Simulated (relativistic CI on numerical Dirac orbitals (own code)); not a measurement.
## Energy levels of Fl81+

Computed by Dirac-Coulomb-Breit CI, orbitals from a KLI potential per configuration, model QED (radiative potential, 1s self-energy scaled to tabulated hydrogen-like ionisation energies up to Z = 110 and extrapolated), unscaled Slater integrals (own radial code, finite nucleus).

Configurations in the expansion (outside the closed core [Ar] 3d10): 4s²4p³, 4s²4p²4d, 4s4p⁴, 4s²4p4d², 4s²4p²4f, 4p⁵, 4s4p³4d, 4s²4p4f², 4s4p³4f, 4s²4p4d4f, 4p³4d², 4s4p²4d², 4p³4f², 4p⁴4d, 4s4p²4d4f, 4p⁴4f. Levels of other configurations are missing.

The lowest level is 4s²4p³ ²P°3/2, with 49 % of that term; Hund's rules for 4s²4p³ give ⁴S° with J = 3/2, of which the calculation keeps J, while another term leads.

```csv
No.,Configuration,Term,J,E (10³ cm⁻¹),%,Next component (%),Landé g,jj configuration (%)
1,4s²4p³,²P°,3/2,0.0,49,28 ²D°,1.322,4p3/2 (100)
2,4s²4p²4d,²D,3/2,2477.2,44,32 ⁴F,0.781,4p1/2^2 4d3/2 (100)
3,4s²4p²4d,²D,5/2,4093.1,37,18 ⁴D,1.187,4p1/2^2 4d5/2 (100)
4,4s²4p²4f,²F°,5/2,6719.2,42,29 ⁴G°,0.842,4p1/2^2 4f5/2 (100)
5,4s²4p²4f,²F°,7/2,7239.2,38,17 ⁴F°,1.130,4p1/2^2 4f7/2 (100)
6,4s²4p³,⁴S°,3/2,8437.0,55,44 ²D°,1.453,4p1/2 4p3/2^2 (100)
7,4s²4p³,²D°,5/2,8508.9,100,,1.182,4p1/2 4p3/2^2 (100)
8,4s²4p³,²P°,1/2,8614.3,100,,0.642,4p1/2 4p3/2^2 (100)
9,4s4p⁴,⁴P,5/2,10204.1,66,31 ²D,1.450,4s 4p3/2^2 (98)
10,4s4p⁴,²S,1/2,10436.2,62,22 ⁴P,1.990,4s 4p3/2^2 (94)
11,4s4p⁴,²P,3/2,10448.4,48,31 ²D,1.175,4s 4p3/2^2 (89)
12,4s²4p²4d,⁴F,5/2,10888.3,46,44 ²F,0.956,4p1/2 4p3/2 4d3/2 (99)
13,4s²4p²4d,⁴D,1/2,10906.1,80,15 ²P,0.189,4p1/2 4p3/2 4d3/2 (99)
14,4s²4p²4d,⁴F,3/2,10906.3,40,26 ⁴D,0.881,4p1/2 4p3/2 4d3/2 (98)
15,4s²4p²4d,²G,7/2,10969.9,57,25 ²F,1.002,4p1/2 4p3/2 4d3/2 (99)
16,4s²4p²4d,²D,5/2,11204.1,39,27 ²F,1.131,4p1/2 4p3/2 4d3/2 (98)
17,4s²4p²4d,²D,3/2,11245.6,37,26 ²P,1.180,4p1/2 4p3/2 4d3/2 (91)
18,4s²4p²4d,²P,1/2,11254.6,39,32 ⁴P,1.665,4p1/2 4p3/2 4d3/2 (95)
19,4s²4p²4d,⁴D,7/2,12380.7,49,35 ⁴F,1.301,4p1/2 4p3/2 4d5/2 (100)
20,4s²4p²4d,²G,9/2,12465.9,66,34 ⁴F,1.171,4p1/2 4p3/2 4d5/2 (100)
21,4s²4p²4d,²P,3/2,12494.5,48,23 ⁴P,1.314,4p1/2 4p3/2 4d5/2 (99)
22,4s²4p²4d,²F,5/2,12523.7,39,33 ²D,1.097,4p1/2 4p3/2 4d5/2 (99)
23,4s4p³4d,⁴D°,5/2,12649.1,29,20 ⁴F°,1.229,4s 4p3/2 4d3/2 (99)
24,4s4p³4d,⁴D°,3/2,12656.7,30,19 ⁶D°,1.228,4s 4p3/2 4d3/2 (99)
25,4s²4p²4d,⁴P,5/2,12657.3,42,36 ²D,1.295,4p1/2 4p3/2 4d5/2 (99)
26,4s4p³4d,⁴P°,1/2,12662.9,48,23 ⁶D°,2.253,4s 4p3/2 4d3/2 (99)
27,4s²4p²4d,²F,7/2,12686.4,69,18 ⁴F,1.133,4p1/2 4p3/2 4d5/2 (99)
28,4s²4p²4d,²D,3/2,12723.9,60,23 ²P,0.934,4p1/2 4p3/2 4d5/2 (99)
29,4s4p³4d,²F°,7/2,12734.5,27,22 ⁴F°,1.203,4s 4p3/2 4d3/2 (98)
30,4s²4p²4d,²P,1/2,12739.8,55,38 ²S,1.217,4p1/2 4p3/2 4d5/2 (99)
31,4s4p³4d,²D°,3/2,12872.9,35,19 ⁴D°,1.005,4s 4p3/2 4d3/2 (93)
32,4s4p³4d,²F°,5/2,12933.6,36,20 ⁴G°,0.923,4s 4p3/2 4d3/2 (95)
33,4s4p³4d,⁴D°,1/2,12949.1,44,41 ²P°,0.533,4s 4p3/2 4d3/2 (95)
34,4s²4p4d²,⁴G°,5/2,13423.1,48,36 ²F°,0.757,4p1/2 4d3/2^2 (95)
35,4s²4p4d²,²P°,1/2,13710.9,48,34 ⁴D°,0.638,4p1/2 4d3/2^2 (95)
36,4s²4p4d²,²D°,3/2,13790.2,40,29 ⁴F°,0.804,4p1/2 4d3/2^2 (93)
37,4s4p³4d,⁴F°,9/2,14117.6,51,24 ⁶D°,1.323,4s 4p3/2 4d5/2 (99)
38,4s4p³4d,²D°,5/2,14269.3,29,28 ⁴D°,1.356,4s 4p3/2 4d5/2 (98)
39,4s4p³4d,²F°,7/2,14337.8,31,31 ⁴D°,1.247,4s 4p3/2 4d5/2 (97)
40,4s4p³4d,²D°,3/2,14362.9,37,24 ²P°,1.108,4s 4p3/2 4d5/2 (97)
41,4s4p³4d,⁴D°,7/2,14431.2,35,29 ²F°,1.215,4s 4p3/2 4d5/2 (93)
42,4s4p³4d,²P°,1/2,14521.6,50,32 ⁴D°,0.737,4s 4p3/2 4d5/2 (98)
43,4s4p³4d,²P°,3/2,14551.3,32,19 ⁴P°,1.323,4s 4p3/2 4d5/2 (93)
44,4s4p³4d,²D°,5/2,14591.8,36,25 ²F°,1.105,4s 4p3/2 4d5/2 (93)
45,4s²4p4d²,⁴G°,7/2,14938.6,42,17 ²G°,0.998,4p1/2 4d3/2 4d5/2 (82)
46,4s²4p4d²,²H°,9/2,14966.5,42,22 ²G°,0.988,4p1/2 4d3/2 4d5/2 (73)
47,4s²4p4d²,²D°,5/2,14967.3,20,18 ⁴F°,1.023,4p1/2 4d3/2 4d5/2 (84)
48,4s²4p4d²,⁴D°,3/2,15018.6,40,24 ²D°,1.120,4p1/2 4d3/2 4d5/2 (94)
49,4s²4p4d²,⁴P°,1/2,15043.8,49,28 ⁴D°,1.771,4p1/2 4d3/2 4d5/2 (99)
50,4s4p²4d²,⁴F,3/2,15150.1,44,22 ⁶G,0.508,4s 4p1/2^2 4d3/2^2 (99)
51,4s²4p²4f,²G°,7/2,15158.7,49,32 ⁴G°,0.934,4p1/2 4p3/2 4f5/2 (84)
52,4s²4p²4f,⁴G°,5/2,15160.1,39,22 ²D°,0.913,4p1/2 4p3/2 4f5/2 (83)
53,4s²4p²4f,⁴F°,3/2,15179.2,70,15 ²D°,0.560,4p1/2 4p3/2 4f5/2 (96)
54,4s²4p²4f,²F°,7/2,15183.4,21,19 4s²4p4d² ²F°,1.076,4p1/2 4p3/2 4f5/2 (55)
55,4s²4p²4f,²F°,5/2,15203.7,43,9 ⁴F°,1.011,4p1/2 4p3/2 4f5/2 (67)
56,4s4p²4d²,⁴F,5/2,15235.7,22,20 ²F,1.037,4s 4p1/2^2 4d3/2^2 (99)
57,4s²4p²4f,²D°,3/2,15300.0,48,21 ⁴D°,0.982,4p1/2 4p3/2 4f5/2 (82)
58,4s²4p²4f,²H°,9/2,15314.4,40,17 ²G°,1.005,4p1/2 4p3/2 4f5/2 (71)
59,4s²4p²4f,²P°,1/2,15344.9,65,34 ⁴D°,0.431,4p1/2 4p3/2 4f5/2 (99)
60,4s4p²4d²,⁴P,1/2,15351.7,42,17 ⁶D,2.105,4s 4p1/2^2 4d3/2^2 (99)
61,4s²4p4d²,⁴D°,5/2,15356.2,17,17 4s²4p²4f ²F°,1.098,4p1/2 4d3/2 4d5/2 (60)
62,4s²4p4d²,²P°,3/2,15373.9,27,15 ⁴D°,1.277,4p1/2 4d3/2 4d5/2 (79)
63,4s²4p4d²,²F°,7/2,15447.2,26,16 ²G°,1.116,4p1/2 4d3/2 4d5/2 (51)
64,4s²4p²4f,⁴F°,9/2,15653.3,45,38 ⁴G°,1.224,4p1/2 4p3/2 4f7/2 (99)
65,4s²4p²4f,²G°,7/2,15674.6,41,34 ⁴D°,1.127,4p1/2 4p3/2 4f7/2 (91)
66,4s²4p²4f,²D°,5/2,15684.4,47,32 ⁴D°,1.192,4p1/2 4p3/2 4f7/2 (98)
67,4s²4p²4f,²H°,11/2,15713.7,65,34 ⁴G°,1.138,4p1/2 4p3/2 4f7/2 (100)
68,4s²4p²4f,²F°,7/2,15717.5,72,9 ²G°,1.140,4p1/2 4p3/2 4f7/2 (95)
69,4s²4p²4f,²G°,9/2,15730.1,69,11 ⁴F°,1.110,4p1/2 4p3/2 4f7/2 (94)
70,4s²4p²4f,²F°,5/2,15811.3,49,32 ²D°,0.980,4p1/2 4p3/2 4f7/2 (98)
```

Energies count from the lowest computed level; ° marks odd parity. Filled j subshells are mostly left out of the jj labels.

The mean weight of the leading LS term, summed over parents, in these 70 levels is 46 %, and that of the leading jj configuration (from the same eigenvectors) 93 %, so jj coupling describes them better and the LS labels are nominal.

At this charge energies of transitions that change n are usually good to better than 1 %, and those within a shell (Δn = 0) to a few per cent.

LS names give the leading component of a level, which can be under half, so a name can repeat, a term be missing and a line seem to break the LS rules.

The calculation behind this took 1.7 s of wall time on one thread (processor not recorded).
